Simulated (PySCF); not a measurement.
Radial density of U(68+) (uranium, charge +68)

BLYP, [Ar] 3d6, high-spin 5D determinant. Computed with PySCF 2.14 in an uncontracted even-tempered set (16 s from 21 bohr⁻², ratio 2.5; 10 p from 28 bohr⁻², ratio 2.5; 7 d from 28 bohr⁻², ratio 2.5; 4 f from 100 bohr⁻², ratio 2.7; 3 g from 160 bohr⁻², ratio 2.7), with the non-relativistic Hamiltonian (point nucleus).

| r (bohr) | 4πr²ρ (e/bohr) | 4πr²(ρα − ρβ) |
| --- | --- | --- |
| 0.000290 | 0.5600 | 0.0000 |
| 0.000487 | 1.528 | -0.0001 |
| 0.000820 | 4.066 | -0.0001 |
| 0.00138 | 10.38 | -0.0003 |
| 0.00232 | 24.70 | -0.0008 |
| 0.00390 | 52.29 | -0.0017 |
| 0.00656 | 91.24 | -0.0026 |
| 0.0110 | 117.9 | 0.0041 |
| 0.0186 | 110.6 | 0.1168 |
| 0.0312 | 126.9 | 1.3309 |
| 0.0525 | 156.8 | 9.0753 |
| 0.0883 | 105.2 | 28.5307 |
| 0.149 | 106.8 | 25.8881 |
| 0.250 | 17.71 | 3.0359 |
| 0.420 | 0.1363 | 0.0215 |

A non-relativistic calculation at this Z misses sizeable relativistic shifts. Spin-orbit coupling is strong in this species (close to jj coupling), so the high-spin LS determinant is a model state, not a physical level.

Where is the radial spin density 4πr²(ρα − ρβ) most negative, and why is it negative at all?

Around r = 0.00656 bohr, down to -0.0026 e/bohr: exchange with the open shell polarises the paired shells in an unrestricted calculation.
